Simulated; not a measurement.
Ideal-gas functions of `C[S][GeH2][Cl]` at 500 K and 1 bar, from a frequency run at PBE0-D4/def2-TZVP.

Molar mass 157.18 g/mol, point group C1 (symmetry number 1), electronic degeneracy 1, moments of inertia 120.384, 286.457, 362.013 u Å². Harmonic wavenumbers (cm⁻¹, unscaled): 60, 126, 144, 196, 407, 426, 493, 655, 727, 758, 842, 975, 988, 1350, 1467, 1476, 2156, 2190, 3064, 3157, 3163.

Use S(trans) = R[1.5 ln M + 2.5 ln T − 1.1517]; rotational temperatures θ = 24.2544 K / I; S(rot) = R[ln(√π/σ · √(T³/θAθBθC)) + 1.5]; for each mode x = 1.438777 ν̃/T, S = R[x/(eˣ − 1) − ln(1 − e⁻ˣ)] and H = RT x/(eˣ − 1); 1 cm⁻¹ = 0.0119627 kJ/mol; R = 8.31446 J/(mol·K).

Problem. By hand: the entropy, in J/(mol·K).

Solution. Translation 182.7. Rotation: θ = 0.2015, 0.0847, 0.067 K, giving 122.9. Vibration, mode by mode: 22.93, 16.80, 15.70, 13.19, 7.46, 7.12, 6.07, 4.18, 3.54, 3.30, 2.73, 2.02, 1.96, 0.85, 0.65, 0.63, 0.12, 0.11, 0.01, 0.01, 0.01, in all 109.4. Electronic 0.0. Sum 415.0 J/(mol·K).

Problem. By hand: H − E and G − E in kJ/mol, counted from the electronic energy.

Solution. Zero-point energy ½ × 24820 × 0.0119627 = 148.5; thermal vibration 27.1; translation, rotation and pV give 4 RT = 16.6. H − E = 192.2 kJ/mol, and G − E = 192.2 − 500 × 415.0/1000 = -15.3 kJ/mol.

Vibration gives 26 % of the entropy, 55.4 J/(mol·K) of it from the modes under 150 cm⁻¹: soft modes count most, and the harmonic formula is weakest for them. The sum counts one conformer and one mirror image; others add a mixing term.

Wall-clock times of runs on this molecule (9 atoms): PBE0-D4/def2-TZVP relaxation, 25 s; PBE0-D4/def2-TZVP vibrational analysis, 2.1 min. They ran on 4 threads (processor not recorded). The program was a development build.
